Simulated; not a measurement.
Start from `NB1OCO1` and change one atom or group to get `[SiH3]B1OCO1`.

PBE0-D4/def2-TZVP geometries, multiplicity 1. Each molecule was computed in one conformer, which needn't be the lowest.

```json
{"property": "HOMO energy (ωB97M-V/def2-TZVPP) / eV", "`NB1OCO1`": "-10.09"}
{"property": "HOMO–LUMO gap (ωB97M-V/def2-TZVPP) / eV", "`NB1OCO1`": "12.27"}
{"property": "LUMO energy (ωB97M-V/def2-TZVPP) / eV", "`NB1OCO1`": "2.18"}
{"property": "size of the dipole moment (PBE/def2-TZVPP) / D", "`NB1OCO1`": "1.07"}
{"property": "HOMO energy (PBE/def2-TZVPP) / eV", "`NB1OCO1`": "-6.23"}
{"property": "LUMO energy (PBE0/def2-TZVPP) / eV", "`NB1OCO1`": "0.93"}
```

Q: What does the change do to each property? (Estimate.)

A: Computed: 
| property | `[SiH3]B1OCO1` | shift |
| --- | --- | --- |
| HOMO energy (ωB97M-V/def2-TZVPP) / eV | -11.06 | -0.97 |
| HOMO–LUMO gap (ωB97M-V/def2-TZVPP) / eV | 12.36 | 0.09 |
| LUMO energy (ωB97M-V/def2-TZVPP) / eV | 1.30 | -0.88 |
| size of the dipole moment (PBE/def2-TZVPP) / D | 1.34 | 0.27 |
| HOMO energy (PBE/def2-TZVPP) / eV | -7.57 | -1.34 |
| LUMO energy (PBE0/def2-TZVPP) / eV | -0.61 | -1.54 |

With PBE0 the HOMO falls by 1.15 eV and the LUMO falls by 1.54 eV, so the gap narrows by about 0.39 eV. PBE moves the HOMO by -1.34 eV and ωB97M-V by -0.97 eV. Dipoles are sizes alone; their direction can turn.

Positive LUMOs are unbound, so they and the gaps depend on the basis.

Wall-clock times of runs on species here (9 to 10 atoms): PBE0-D4/def2-TZVPP single point (2 runs), 1.8 to 2.6 s each on 2 to 4 threads; wB97M-V/def2-TZVPP single point (2 runs), 7 to 9.5 s each on 2 to 4 threads; PBE0-D4/def2-TZVP relaxation (2 runs), 13 to 18 s each on 2 to 4 threads; PBE0-D4/def2-TZVP vibrational analysis, 1.8 min on 2 threads. The processor was Arm Neoverse V2. The hosts were shared, and the program was a development build.
